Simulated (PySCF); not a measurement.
How the method changes the constants of At₂

State: ¹Σg⁺ (singlet), closed shell. Set-up: basis At def2-TZVPP with ECP60; scalar-relativistic core potentials; PySCF 2.14. De refers to At + At in their high-spin ground configurations, without counterpoise correction.

```json
{"Level": "RHF", "Re (Å)": "2.843", "ωe (cm⁻¹)": "168", "De (eV)": "0.465", "CPU s a point (SCF and correlation, without the integrals)": "0.54"}
{"Level": "RHF-MP2", "Re (Å)": "2.818", "ωe (cm⁻¹)": "169", "De (eV)": "1.93", "CPU s a point (SCF and correlation, without the integrals)": "0.96"}
{"Level": "RHF-SCS-MP2", "Re (Å)": "2.838", "ωe (cm⁻¹)": "164", "De (eV)": "1.76", "CPU s a point (SCF and correlation, without the integrals)": "n/a"}
{"Level": "RHF-CCSD", "Re (Å)": "2.847", "ωe (cm⁻¹)": "162", "De (eV)": "1.53", "CPU s a point (SCF and correlation, without the integrals)": "n/a"}
{"Level": "RHF-CCSD(T)", "Re (Å)": "2.858", "ωe (cm⁻¹)": "156", "De (eV)": "1.70", "CPU s a point (SCF and correlation, without the integrals)": "27"}
{"Level": "PBE", "Re (Å)": "2.866", "ωe (cm⁻¹)": "154", "De (eV)": "2.04", "CPU s a point (SCF and correlation, without the integrals)": "0.89"}
{"Level": "PBEsol", "Re (Å)": "2.836", "ωe (cm⁻¹)": "160", "De (eV)": "2.28", "CPU s a point (SCF and correlation, without the integrals)": "0.71"}
{"Level": "PW91", "Re (Å)": "2.866", "ωe (cm⁻¹)": "154", "De (eV)": "2.07", "CPU s a point (SCF and correlation, without the integrals)": "0.68"}
{"Level": "r²SCAN", "Re (Å)": "2.852", "ωe (cm⁻¹)": "159", "De (eV)": "1.81", "CPU s a point (SCF and correlation, without the integrals)": "1.1"}
{"Level": "PBE0", "Re (Å)": "2.834", "ωe (cm⁻¹)": "163", "De (eV)": "1.85", "CPU s a point (SCF and correlation, without the integrals)": "3.2"}
{"Level": "r²SCAN0", "Re (Å)": "2.827", "ωe (cm⁻¹)": "166", "De (eV)": "1.66", "CPU s a point (SCF and correlation, without the integrals)": "1.8"}
{"Level": "B97-3", "Re (Å)": "2.852", "ωe (cm⁻¹)": "159", "De (eV)": "1.69", "CPU s a point (SCF and correlation, without the integrals)": "1.3"}
{"Level": "ωB97X-V", "Re (Å)": "2.818", "ωe (cm⁻¹)": "171", "De (eV)": "1.75", "CPU s a point (SCF and correlation, without the integrals)": "5.8"}
```

Which functional lies closest to RHF-CCSD(T) in De, which farthest, and by how much do they differ from it?

Closest is B97-3 (-0.6 pm in Re, +1.9 % in ωe, -0.01 eV in De against RHF-CCSD(T) in the same basis), farthest PBEsol (-2.2 pm in Re, +2.6 % in ωe, +0.58 eV in De). CCSD(T) converges more slowly with the basis than the functionals do and binds too weakly in this one, so the order can change at the basis-set limit.

What does the step from GGA to meta-GGA do here, going from PBE to r²SCAN?

r²SCAN less PBE: -1.4 pm in Re, +3.2 % in ωe, -0.23 eV in De. 

What does a quarter of exact exchange do here, going from r²SCAN to r²SCAN0?

r²SCAN0 less r²SCAN: -2.5 pm in Re, +4.4 % in ωe, -0.15 eV in De. Exact exchange removes part of the self-interaction that spreads semilocal densities, and in most molecules shortens and stiffens the bond and lowers De.

Correlated steps freeze 8 core orbitals. These are scalar-relativistic numbers at best; spin–orbit coupling would shift them, the dissociation energy most. Where the molecule has an RHF reference, its open-shell atoms are computed with UHF.

The whole job (state search and all levels along the bond) took about 4.4 min on 2 threads of Intel Xeon Platinum 8559C (shared host), peak memory 2.9 GiB.
